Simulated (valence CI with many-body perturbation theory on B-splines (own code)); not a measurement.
E1 line list for No XXI

Level of theory: relativistic CI+MBPT: four valence electrons over a frozen Dirac-Fock core [Xe] 4f14 5d10, radial functions for each j: 7 s, 7 p, 7 d, 7 f, 4 g, 2 h, with the one-electron correlation potential Σ1, the two-electron term Σ2, the three-electron term Σ3, Breit, model QED; selected CI, second order for the rest, scaled by the run's own slope (own B-spline code, finite nucleus).

No measured levels were compared; by estimate terms of the open shell hold to a few per cent of their energy, and close levels can change places; configurations with another count of f electrons can be misplaced by thousands of cm⁻¹.

Lines 101 to 150 of 539 in falling wavelength, among levels below 416950 cm⁻¹, chosen from the strongest by gf and those to the six lowest levels. Wavelengths and rates use the calculated energies, so an error of 2000 cm⁻¹ moves a line at 589.0 Å by 1.2 % and its rate by three times that or more. Electric multipoles are in the length gauge, E1 and E2 with the static RPA response of the core. Weak lines are less certain than strong ones. Lines between different terms over intervals too small for the method are left out, as are lines whose strength nearly cancels. Where a level lies close to another of its J and parity, the split of strength between their lines is uncertain. The highest levels of a list are the least certain.

Levels are named by their leading jj configuration (3d3/2^4 stands for four electrons in 3d with j = 3/2), which in mixed levels can hold well under half, so a name can repeat and another be missing. Letters in brackets count levels of one name in rising energy.

```
λ vac (Å)                           Upper                       Lower   A (s⁻¹)  S (a.u.) with core polarisation  S without
    589.0       (5f5/2^2 5f7/2^2) J=4 [c]  (5f5/2 5f7/2^2 6s) J=5 [c]  2.85e+06                         2.59e-03   3.78e-03
    588.7       (5f5/2^2 5f7/2^2) J=5 [d]  (5f5/2 5f7/2^2 6s) J=4 [e]  3.72e+06                         4.12e-03   6.02e-03
    587.9         (5f5/2^3 5f7/2) J=4 [c]  (5f5/2^2 5f7/2 6s) J=3 [d]  4.54e+06                         4.10e-03   5.96e-03
    587.4  (5f5/2 5f7/2 6s 6p1/2) J=2 [c]      (5f7/2 6s^2 6p1/2) J=3  4.32e+06                         2.16e-03   2.97e-03
    586.0      (5f5/2^2 5f7/2 6s) J=6 [c]      (5f5/2 5f7/2 6s^2) J=5  3.28e+06                         4.24e-03   6.25e-03
    585.3                   (5f5/2^4) J=2            (5f5/2^3 6s) J=1  1.09e+07                         5.39e-03   7.85e-03
    584.6      (5f5/2^2 5f7/2 6s) J=3 [d]      (5f5/2 5f7/2 6s^2) J=3  3.61e+05                         2.49e-04   3.63e-04
    584.1       (5f5/2^2 5f7/2^2) J=4 [c]  (5f5/2 5f7/2^2 6s) J=3 [b]  2.57e+06                         2.27e-03   3.33e-03
    584.0       (5f5/2^2 5f7/2^2) J=3 [a]  (5f5/2^2 5f7/2 6s) J=3 [d]  3.42e+06                         2.35e-03   3.45e-03
    583.6       (5f5/2^2 5f7/2^2) J=5 [e]  (5f5/2 5f7/2^2 6s) J=4 [e]  5.47e+06                         5.91e-03   8.64e-03
    582.4       (5f5/2^2 5f7/2^2) J=5 [a]  (5f5/2^2 5f7/2 6s) J=5 [d]  1.82e+06                         1.96e-03   2.85e-03
    581.9       (5f5/2^2 5f7/2^2) J=6 [b]  (5f5/2 5f7/2^2 6s) J=6 [b]  4.02e+06                         5.08e-03   7.39e-03
    579.7         (5f5/2^3 5f7/2) J=3 [b]  (5f5/2^2 5f7/2 6s) J=3 [a]  3.34e+06                         2.25e-03   3.28e-03
    578.1       (5f5/2^2 5f7/2^2) J=8 [a]  (5f5/2^2 5f7/2 6s) J=7 [b]  1.84e+06                         2.98e-03   4.34e-03
    577.8       (5f5/2^2 5f7/2^2) J=8 [c]  (5f5/2 5f7/2^2 6s) J=8 [a]  2.08e+06                         3.37e-03   4.89e-03
    577.7            (5f7/2^3 6s) J=2 [a]          (5f7/2^2 6s^2) J=2  8.99e+06                         4.28e-03   6.26e-03
    575.4       (5f5/2^2 5f7/2^2) J=6 [c]  (5f5/2 5f7/2^2 6s) J=5 [b]  6.89e+06                         8.42e-03   1.23e-02
    572.8       (5f5/2^2 5f7/2^2) J=4 [c]  (5f5/2 5f7/2^2 6s) J=4 [d]  5.92e+06                         4.94e-03   7.22e-03
    571.7      (5f5/2 5f7/2^2 6s) J=2 [e]      (5f5/2 6s^2 6p1/2) J=3  5.07e+06                         2.34e-03   3.53e-03
    571.2       (5f5/2^2 5f7/2^2) J=4 [e]  (5f5/2 5f7/2^2 6s) J=5 [c]  2.69e+06                         2.23e-03   3.27e-03
    569.4       (5f5/2^2 5f7/2^2) J=3 [b]  (5f5/2^2 5f7/2 6s) J=3 [d]  5.35e+06                         3.41e-03   5.00e-03
    569.3       (5f5/2^2 5f7/2^2) J=7 [c]  (5f5/2 5f7/2^2 6s) J=8 [a]  2.48e+06                         3.38e-03   4.91e-03
    569.1             (5f5/2 5f7/2^3) J=6  (5f5/2 5f7/2^2 6s) J=6 [d]  3.33e+06                         3.94e-03   5.70e-03
    567.9            (5f7/2^3 6s) J=5 [a]          (5f7/2^2 6s^2) J=4  1.28e+07                         1.28e-02   1.89e-02
    567.3             (5f5/2 5f7/2^3) J=6  (5f5/2 5f7/2^2 6s) J=5 [d]  4.56e+06                         5.34e-03   7.75e-03
    566.6       (5f5/2^2 5f7/2^2) J=4 [e]  (5f5/2 5f7/2^2 6s) J=3 [b]  2.68e+06                         2.16e-03   3.16e-03
    565.9       (5f5/2^2 5f7/2^2) J=5 [e]  (5f5/2 5f7/2^2 6s) J=5 [c]  6.06e+06                         5.96e-03   8.71e-03
    565.6      (5f5/2 5f7/2^2 6s) J=4 [a]      (5f5/2 5f7/2 6s^2) J=3  1.96e+06                         1.58e-03   2.32e-03
    563.9       (5f5/2^2 5f7/2^2) J=8 [c]      (5f5/2 5f7/2^2 6s) J=9  1.50e+07                         2.25e-02   3.29e-02
    562.9      (5f5/2 5f7/2^2 6s) J=2 [b]      (5f5/2 5f7/2 6s^2) J=2  5.54e+06                         2.44e-03   3.56e-03
    562.8      (5f5/2^2 5f7/2 6s) J=4 [a]          (5f5/2^2 6s^2) J=4  5.95e+05                         4.71e-04   6.94e-04
    562.2      (5f5/2 5f7/2^2 6s) J=4 [b]      (5f5/2 5f7/2 6s^2) J=3  1.10e+06                         8.68e-04   1.29e-03
    562.2  (5f5/2 5f7/2 6s 6p1/2) J=2 [d]      (5f7/2 6s^2 6p1/2) J=3  4.29e+06                         1.88e-03   2.64e-03
    561.4      (5f5/2 5f7/2^2 6s) J=4 [b]      (5f5/2 5f7/2 6s^2) J=4  5.05e+05                         3.97e-04   6.02e-04
    560.9      (5f5/2^2 5f7/2 6s) J=1 [a]          (5f5/2^2 6s^2) J=2  4.67e+06                         1.22e-03   1.79e-03
    560.4      (5f5/2^2 5f7/2 6s) J=5 [d]      (5f5/2 5f7/2 6s^2) J=5  8.74e+05                         8.35e-04   1.23e-03
    560.3         (5f5/2^3 5f7/2) J=4 [c]  (5f5/2^2 5f7/2 6s) J=5 [c]  8.12e+06                         6.34e-03   9.26e-03
    560.1         (5f5/2^3 5f7/2) J=4 [b]  (5f5/2^2 5f7/2 6s) J=4 [b]  4.07e+06                         3.17e-03   4.63e-03
    558.9       (5f5/2^2 5f7/2^2) J=6 [c]  (5f5/2 5f7/2^2 6s) J=6 [b]  2.63e+06                         2.95e-03   4.28e-03
    557.0       (5f5/2^2 5f7/2^2) J=5 [a]  (5f5/2^2 5f7/2 6s) J=6 [c]  2.11e+06                         1.98e-03   2.87e-03
    556.2      (5f5/2^2 5f7/2 6s) J=2 [b]          (5f5/2^2 6s^2) J=2  5.69e+06                         2.42e-03   3.53e-03
    556.1         (5f5/2^3 5f7/2) J=4 [c]  (5f5/2^2 5f7/2 6s) J=3 [c]  2.41e+06                         1.84e-03   2.70e-03
    555.8       (5f5/2^2 5f7/2^2) J=4 [c]  (5f5/2 5f7/2^2 6s) J=3 [a]  6.30e+06                         4.81e-03   7.01e-03
    555.5       (5f5/2^2 5f7/2^2) J=5 [e]  (5f5/2 5f7/2^2 6s) J=6 [c]  3.10e+06                         2.88e-03   4.19e-03
    555.4       (5f5/2^2 5f7/2^2) J=5 [d]  (5f5/2 5f7/2^2 6s) J=4 [d]  2.60e+06                         2.41e-03   3.50e-03
    553.8       (5f5/2^2 5f7/2^2) J=5 [d]  (5f5/2 5f7/2^2 6s) J=5 [b]  2.39e+06                         2.20e-03   3.20e-03
    552.8      (5f7/2^2 6s 6p1/2) J=5 [a]      (5f7/2 6s^2 6p1/2) J=4  2.96e+06                         2.71e-03   4.06e-03
    552.6      (5f5/2 5f7/2^2 6s) J=1 [a]          (5f5/2^2 6s^2) J=0  1.79e+06                         4.47e-04   6.70e-04
    552.1            (5f7/2^3 6s) J=3 [a]          (5f7/2^2 6s^2) J=2  8.79e+06                         5.11e-03   7.52e-03
    549.9      (5f5/2 5f7/2^2 6s) J=5 [a]      (5f5/2 5f7/2 6s^2) J=5  1.17e+06                         1.05e-03   1.56e-03
```

Time and hardware: the calculation behind this needed 5.4 min of wall time on one thread of Intel Xeon at 2.3 GHz. The host was shared with other jobs.
